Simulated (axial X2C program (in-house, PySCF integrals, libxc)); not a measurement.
# Which molecule has these constants?

Computed with an axial X2C code built on PySCF integrals, spin-free (one-electron X2C) or two-component (2c: spin–orbit coupling with atomic mean-field Coulomb and Gaunt terms, which also bring small scalar terms), in Dyall basis sets with cores contracted in-house; open shells are unrestricted.

A two-component CCSD(T) calculation in a Dyall 3-zeta basis gave Re = 2.850 Å, ωe = 226.0 cm⁻¹, De = 2.22 eV, Ω = 0.

Task: Which molecule is it?
A. NaI
B. NaF
C. NaAt
D. NaCl

Result: C. The others have NaF 1.952 Å and 517.9 cm⁻¹ (Ω = 0); NaI 2.755 Å and 251.2 cm⁻¹ (Ω = 0); NaCl 2.397 Å and 350.7 cm⁻¹ (Ω = 0).

Frozen shells (counts by l): NaAt At 5s4p3d1f, Na 2s1p, 8 electrons correlated; NaF Na 2s1p, F 1s, 8 electrons correlated; NaI I 4s3p2d, Na 2s1p, 8 electrons correlated; NaCl Cl 2s1p, Na 2s1p, 8 electrons correlated. Coupled cluster in natural virtuals with an MP2 remainder. Where the outer core of a metal is frozen, bonds come out longer and ionisation energies lower.

Each entry is the lowest single determinant of a limited PBE0 search at one distance. De goes to single-determinant-based atoms at the same level (for ions the charge split of lowest energy) and is withheld (n/a) where an atom does not fit its ground term or J level. Main or longest-lived isotopes.

Cost: 4 timed runs behind this (inputs of 2 atoms) took 7.7 to 15 s of wall time each, on one thread of various Arm Neoverse and Intel Xeon processors. The hosts were shared with other jobs, which can slow a run.
